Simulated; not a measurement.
Computed order of ionisation of thorium. At each step one electron was removed from each of the four highest sub-shells of the ion before, moves of one valence electron (up to charge 6) and the configuration listed by NIST were tried, and the lowest configuration was kept. Method: Dirac Kohn-Sham, PBE, spin-unpolarised, spherical densities, finite nucleus; Fermi nuclear charge, rms radius of each element as measured or else 0.836 A^(1/3) + 0.57 fm; computed with a radial shooting solver on a logarithmic mesh with Libxc functionals. Sub-shells are occupied by j as written (lower j first in brackets).

Th: lowest configuration found [Rn] 6d(3/2: 2, 5/2: 0) 7s2; NIST configuration same; margin to the next tried (eV) 0.384; IE (eV) 5.931; NIST IE (eV) 6.307; kind exp.
Th+: lowest configuration found [Rn] 5f(5/2: 1, 7/2: 0) 7s2; NIST configuration [Rn] 6d(3/2: 1, 5/2: 0) 7s2 lies 0.504 eV higher; margin to the next tried (eV) 0.504; IE (eV) 12.232; NIST IE (eV) 12.1; kind exp.
Th2+: lowest configuration found [Rn] 5f(5/2: 1, 7/2: 0) 7s1; NIST configuration [Rn] 5f(5/2: 1, 7/2: 0) 6d(3/2: 1, 5/2: 0) lies 0.104 eV higher; margin to the next tried (eV) 0.104; IE (eV) 17.946; NIST IE (eV) 18.32; kind semi-emp.
Th3+: lowest configuration found [Rn] 5f(5/2: 1, 7/2: 0); NIST configuration same; margin to the next tried (eV) 1.853; IE (eV) 29.403; NIST IE (eV) 28.65; kind exp.
Th4+: lowest configuration found [Rn]; NIST configuration same; margin to the next tried (eV) 16.860; IE (eV) 58.605; NIST IE (eV) 58; kind theory
Th5+: lowest configuration found [Hg] 6p(1/2: 2, 3/2: 3); NIST configuration same; margin to the next tried (eV) 8.957; IE (eV) 70.553; NIST IE (eV) 69; kind theory
Th6+: lowest configuration found [Hg] 6p(1/2: 2, 3/2: 2); NIST configuration same; margin to the next tried (eV) 9.483; IE (eV) 82.869; NIST IE (eV) 82; kind theory
Th7+: lowest configuration found [Hg] 6p(1/2: 2, 3/2: 1); NIST configuration same; margin to the next tried (eV) 10.026; IE (eV) 95.517; NIST IE (eV) 95; kind theory
Th8+: lowest configuration found [Hg] 6p(1/2: 2, 3/2: 0); NIST configuration same; margin to the next tried (eV) 10.586; IE (eV) 119.63; NIST IE (eV) 118; kind theory
Th9+: lowest configuration found [Hg] 6p(1/2: 1, 3/2: 0); NIST configuration same; margin to the next tried (eV) 19.080; IE (eV) 134.08; NIST IE (eV) 133; kind theory
Th10+: lowest configuration found [Hg]; NIST configuration same; margin to the next tried (eV) 19.580; IE (eV) 168.92; NIST IE (eV) 165; kind theory
Th11+: lowest configuration found [Xe] 4f14 5d10 6s1; NIST configuration same; margin to the next tried (eV) 55.732; IE (eV) 185.01; NIST IE (eV) 181; kind theory
Th12+: lowest configuration found [Xe] 4f14 5d10; NIST configuration same; margin to the next tried (eV) 58.372; IE (eV) 262.48; NIST IE (eV) 262; kind theory
Th13+: lowest configuration found [Xe] 4f14 5d(3/2: 4, 5/2: 5); NIST configuration same; margin to the next tried (eV) 7.618; IE (eV) 286.93; NIST IE (eV) 285; kind theory

Reference values: NIST Atomic Spectra Database (exp. = measured, semi-emp. = semi-empirical, theory = theoretical value adopted there). Spin polarisation and multiplet splitting are left out, so open shells lie too high by an amount that depends on their filling.

Beside tabulated values, note that spin-unpolarised runs miss the spin-polarisation part of the exchange energy of open shells.

Timing: 15 timed runs behind this took 0.15 to 3.2 s of wall time each (median 0.16 s), on one thread (processor not recorded).
